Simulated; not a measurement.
All-electron atom: No+ in [Rn] 5f14 7s1 (the NIST ground configuration). All-electron calculation, Dirac Kohn-Sham, exchange-only B88, spin-unpolarised, spherical densities, point nucleus. Program: a radial shooting solver on a logarithmic mesh with Libxc functionals.

Normalised radial functions P(r) = r R(r) (large component), r in bohr:

```
   r/bohr * 5d5/2 (the largest magnitude, 1.37, reaches the edge; | marks zero)
 0.002062                             *
 0.002839                             *
  0.00391                             *
 0.005384                             *
 0.007356                             *
  0.01013                             *
  0.01395                             |*
  0.01921                             |*
  0.02646                             |  *
  0.03614                             |    *
  0.04977                             |       *
  0.06854                             |          *
  0.09439                             |         *
     0.13                             | *
   0.1776                    *        |
   0.2446             *               |
   0.3368                        *    |
   0.4638                             |              *
   0.6387                             |                          *
   0.8796                             |                    *
    1.202                             |         *
    1.655                             |  *
    2.279                             *
    3.138                             *
    4.322                             *
    5.905                             *
    8.131                             *
     11.2                             *
```

5d5/2: eigenvalue -145.02 eV, 2 radial nodes at r = 0.138, 0.368 bohr, <r> = 0.729 bohr, 90 % of the charge inside 1.06 bohr.

The run behind this took 0.25 s on one thread (processor not recorded).
